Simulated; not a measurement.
Reactions of CH2ClFZn, SMILES `[F][Zn][CH2]Cl`.

Computed with an electronic-structure code on PBE0-D4/def2-TZVP structures; ΔE is electronic, products minus reactants. CCSD(T)/CBS adds triple-zeta CCSD(T) − MP2 to the extrapolated MP2 energy (def2 sets, frozen cores). This one scheme is used for every species. For Br outer-core shells are correlated without core-valence functions, which leaves a few kJ/mol of doubt a bond. Scalar relativity is left out up to krypton. One conformer a species, not always the lowest. Close contacts that the SMILES don't draw, and that count in the energies: Al···Cl 2.46 Å in `Cl[CH2][AlH][Cl]`.

(1) Order these by ΔE at CCSD(T)/CBS, lowest first. (Best estimate.)
A. `[F][Zn][CH2]Cl` + SiH₄ → `[F][Zn][CH2][SiH3]` + HCl
B. `[F][Zn][CH2]Cl` + H₂S → `[F][Zn][CH2]S` + HCl
C. `[F][Zn][CH2]Cl` + `FC[SiH2]Br` → `F[CH2][Zn][F]` + `ClC[SiH2]Br`
D. `[F][Zn][CH2]Cl` + `[AlH2][Cl]` → `Cl[CH2][AlH][Cl]` + `[F][ZnH]`
E. `[F][Zn][CH2]Cl` + `C[CH](C)[AlH][OH]` → `[OH][AlH][Zn][F]` + `CC(C)CCl`

Largest T1 diagnostic: 0.018, for `[F][ZnH]`.

## Answers

(1) A (-87.2 kJ/mol), E (-67.8 kJ/mol), D (-32.3 kJ/mol), B (-16.0 kJ/mol), C (+3.2 kJ/mol).

Wall-clock times of runs on species here (2 to 14 atoms): PBE0-D4/def2-TZVP relaxation (15 runs), 0.6 s to 2.1 min each; PBE0-D4/def2-TZVP vibrational analysis (13 runs), 1.5 s to 5 min each. They ran on 2 to 4 threads of various AMD EPYC, Arm Neoverse and Intel Xeon processors (where recorded). Some hosts were shared, and the program was a development build.
